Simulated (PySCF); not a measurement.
## A ladder of Hamiltonians for Md(91+) (mendelevium, charge +91)

Occupied: 1s1/2, 2s1/2, 2p1/2, 2p3/2. Hartree-Fock calculated with PySCF 2.14 in an even-tempered Gaussian basis (15 s from 31 bohr⁻², ratio 2.7; 14 p from 37 bohr⁻², ratio 2.7), Gaussian nucleus throughout. NR is non-relativistic, sf-X2C the spin-free one-electron X2C Hamiltonian, X2C adds the bare one-electron spin-orbit term, X2C-SNSO screens it by Boettger's factors, DC is four-component Dirac-Coulomb, and the Gaunt and Breit terms are added at first order (total energies over the DC spinors, levels after relaxing the spinors in that mean field). QED terms are absent. Levels marked empty are virtual spinors of this ion.

```csv
level (eV),NR,sf-X2C,X2C,X2C-SNSO
1s1/2,-132270.8,-156788.7,-156674.7,-156680.1
2s1/2,-30850.7,-38218.1,-38189.0,-38190.3
2p1/2,-30320.3,-32607.0,-37528.7,-37389.5
2p3/2,-30320.3,-32607.0,-31031.7,-31059.9
3s1/2 (empty),-13083.9,-15461.1,-15455.8,-15456.0
3p1/2 (empty),-12915.3,-13869.8,-15222.5,-15185.4
3p3/2 (empty),-12915.3,-13869.8,-13419.3,-13427.4
```

Problem. Where do the four-component calculations put these levels?

Solution. 1s1/2: DC -156957.7, DC+Gaunt -156274.2, DC+Breit -156316.3; 2s1/2: DC -38240.8, DC+Gaunt -38156.3, DC+Breit -38163.2; 2p1/2: DC -37446.5, DC+Gaunt -37300.1, DC+Breit -37311.9; 2p3/2: DC -31087.5, DC+Gaunt -31005.7, DC+Breit -31018.0; 3s1/2 (empty): DC -15468.3, DC+Gaunt -15445.1, DC+Breit -15448.2; 3p1/2 (empty): DC -15200.8, DC+Gaunt -15162.8, DC+Breit -15167.3; 3p3/2 (empty): DC -13433.5, DC+Gaunt -13411.7, DC+Breit -13416.2 (eV).

```json
{"Hamiltonian": "NR", "E (hartree)": "-19529.2371", "E − E(DC) (hartree)": "3178.2371", "CPU seconds": "0.19"}
{"Hamiltonian": "sf-X2C", "E (hartree)": "-22559.4381", "E − E(DC) (hartree)": "148.0361", "CPU seconds": "0.13"}
{"Hamiltonian": "X2C", "E (hartree)": "-22693.6755", "E − E(DC) (hartree)": "13.7987", "CPU seconds": "0.14"}
{"Hamiltonian": "X2C-SNSO", "E (hartree)": "-22687.4139", "E − E(DC) (hartree)": "20.0603", "CPU seconds": "0.14"}
{"Hamiltonian": "DC", "E (hartree)": "-22707.4742", "E − E(DC) (hartree)": "0.0000", "CPU seconds": "6.9"}
{"Hamiltonian": "DC+Gaunt", "E (hartree)": "-22666.2564", "E − E(DC) (hartree)": "41.2178", "CPU seconds": "12"}
{"Hamiltonian": "DC+Breit", "E (hartree)": "-22669.5903", "E − E(DC) (hartree)": "37.8839", "CPU seconds": "36"}
```

Weight of the small component: 1s1/2 0.159, 2s1/2 0.0391, 2p1/2 0.0391, 2p3/2 0.0321, 3s1/2 0.0155, 3p1/2 0.0154, 3p3/2 0.0136.

Koopmans' value for the highest occupied level at DC+Breit: 31018.0 eV, against an ionisation energy of 31000 ± 300 eV (theoretical estimate listed by NIST; NIST Atomic Spectra Database, ionization energies); the former lacks relaxation, correlation, QED and recoil.

The whole ladder took 57 s of wall time on 1 thread of Intel(R) Xeon(R) 6975P-C (shared host), launched as `OMP_NUM_THREADS=1 python relrun2.py TASK.json OUT` (a driver that calls PySCF for each Hamiltonian).

Dirac-Coulomb iterations, started from the X2C spinors:

```
with_ssss True, with_gaunt False, with_breit False
light speed = 137.03599967994
init E= -22377.7348741248
cycle= 1 E= -22707.4628078172  delta_E= -330  |g|= 9.44  |ddm|= 0.224
cycle= 2 E= -22707.4741897499  delta_E= -0.0114  |g|= 0.111  |ddm|= 0.00611
cycle= 3 E= -22707.4741954254  delta_E= -5.68e-06  |g|= 0.0021  |ddm|= 0.000194
cycle= 4 E= -22707.4741954278  delta_E= -2.32e-09  |g|= 1.49e-05  |ddm|= 3.24e-06
```
